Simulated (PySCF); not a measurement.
Several molecules and their computed UV-vis stick spectra, shuffled. The calculation used TDDFT CAM-B3LYP/def2-SVPD, vertical, gas phase, core orbitals frozen in the response (PySCF 2.14.0, density-fitted response routines). Geometries: PBE0-D3(BJ)/def2-SVP; one conformer of each isolated species. Triplets are in the Tamm–Dancoff approximation.

A. `c1ccc(N[SiH2]N)cc1`
B. `OCC1CCC1`
C. `C=COC(C)C`

Lowest singlet levels (six at most, fewer where fewer were computed) with oscillator strengths:

1. 176 nm (f 0.006); 153 nm (f 0.011); 151 nm (f 0.001); 149 nm (f 0.050); 147 nm (f 0.015); 145 nm (f 0.046); T1 6.73 eV
2. 191 nm (f 0.032); 182 nm (f 0.131); 177 nm (f 0.120); 167 nm (f 0.012); 158 nm (f 0.033); 150 nm (f 0.007); T1 4.32 eV
3. 254 nm (f 0.032); 226 nm (f 0.252); 217 nm (f 0.002); 208 nm (f 0.007); 194 nm (f 0.003); 187 nm (f 0.007); T1 3.88 eV

Task: Which spectrum belongs to which structure?

Result: 1 = B, 2 = C, 3 = A.
- A: S1 at 4.89 eV, HOMO→LUMO+1 (59%), HOMO→LUMO (27%), HOMO-1→LUMO+2 (10%); Löwdin shares by element: HOMO carbon 41% or more, nitrogen 25% or more (atoms not listed hold the other 34%); LUMO silicon 26%, hydrogen 19% or more, nitrogen 10% or more (atoms not listed hold the other 45%); HOMO -7.08 and LUMO 0.93 eV.
- B: S1 at 7.04 eV, HOMO→LUMO (78%), HOMO→LUMO+1 (10%); Löwdin shares by element: HOMO oxygen 52%, carbon 26% or more, hydrogen 6% or more (atoms not listed hold the other 16%); LUMO hydrogen 26% or more, oxygen 22%, carbon 13% or more (atoms not listed hold the other 40%); HOMO -9.26 and LUMO 1.27 eV.
- C: S1 at 6.49 eV, HOMO→LUMO (70%), HOMO→LUMO+2 (25%); Löwdin shares by element: HOMO carbon 60% or more, oxygen 25% (atoms not listed hold the other 15%); LUMO carbon 39% or more, hydrogen 8% or more (atoms not listed hold the other 53%); HOMO -7.95 and LUMO 1.37 eV.

Run times: 3 timed runs behind this (TDDFT CAM-B3LYP/def2-SVPD; inputs of 16 to 19 atoms) took 46 s to 2.7 min of wall time each, on one thread of Arm Neoverse V1 (where recorded). Some hosts were shared with other jobs.
